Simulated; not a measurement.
Reactions of C$_{2}$H$_{6}$BBrO (`COB(C)Br`).

Computed with an electronic-structure code on PBE0-D4/def2-TZVP structures; ΔE is electronic, products minus reactants. CCSD(T)/CBS is the MP2 limit (def2-TZVPP, def2-QZVPP) plus CCSD(T) − MP2 in def2-TZVPP, frozen cores. This one scheme is used for every species, atoms too. DFT in def2-TZVPP. B3LYP here is the variant with VWN-RPA as its local correlation; programs differ in this. No spin–orbit coupling; open shells (•) take unrestricted orbitals. Spin–orbit coupling would lower the free atoms: a little for B, C, O; clearly for Br. Elements past krypton have def2 core potentials. For Br, Sn outer-core shells are correlated without core-valence functions, so the limit isn't a true one: a few kJ/mol of doubt a bond, and 10 to 20 or more in all where bonds break to atoms. Scalar relativity is left out up to krypton. Each species was taken in one conformer, which may not be the lowest.

```
                                                                          reaction  CCSD(T)/CBS(def2) (kcal/mol)
                                                `COB(C)Br` + H–F → `COB(C)F` + HBr                         -11.7
                                              `COB(C)Br` + NH₃ → `CB(N)Br` + CH₃OH                           4.0
                                                  `COB(C)Br` → `C[B]Br`• + `C[O]`•                         144.4
                                            `COB(C)Br` + CH₃OH → `COB(Br)OC` + CH₄                         -28.9
                                               `COB(C)Br` + NH₃ → `COB(N)Br` + CH₄                             ?
                                           `COB(C)Br` + CH₃SH → `CSB(C)Br` + CH₃OH                          12.5
                                          `COB(C)Br` → B• + Br• + 2 C• + 6 H• + O•                        1026.5
                       `COB(C)Br` + `CS[Si](F)(F)F` → `CSB(C)Br` + `CO[Si](F)(F)F`                          -1.5
                                                             `COB(C)Br` → `OBCCBr`                             ?
`COB(C)Br` + `[OH][Sn]([OH])([OH])[OH]` → `COB(O)Br` + `[CH3][Sn]([OH])([OH])[OH]`                             ?
```

**Question.** Fill in the missing values. (Best estimate.)

**Answer.** The program gave: `COB(C)Br` + NH₃ → `COB(N)Br` + CH₄: -23.3 kcal/mol; `COB(C)Br` → `OBCCBr`: +22.3 kcal/mol; `COB(C)Br` + `[OH][Sn]([OH])([OH])[OH]` → `COB(O)Br` + `[CH3][Sn]([OH])([OH])[OH]`: -20.4 kcal/mol.

Largest T1 diagnostic: 0.019, for `C[O]`•.

Wall times of runs on species here (2 to 12 atoms): PBE0-D4/def2-TZVPP single point (20 runs), 0.15 to 12 s each on 2 to 4 threads, plus one NVIDIA H100 GPU for one of the runs; MP2/def2-QZVPP single point (14 runs), 3.5 to 70 s each on 2 to 4 threads, plus one NVIDIA H100 GPU for 2 of the runs; PBE0-D4/def2-TZVP relaxation (20 runs), 0.76 s to 1.7 min each on 2 to 4 threads, plus one NVIDIA H100 GPU for 2 of the runs; CCSD(T)/def2-TZVPP single point (20 runs), 0.25 s to 8.4 min each on 2 to 4 threads, plus one NVIDIA H100 GPU for 2 of the runs. They ran on various AMD EPYC, Arm Neoverse and Intel Xeon processors (where recorded). Some hosts and some GPUs were shared, and the program was a development build.
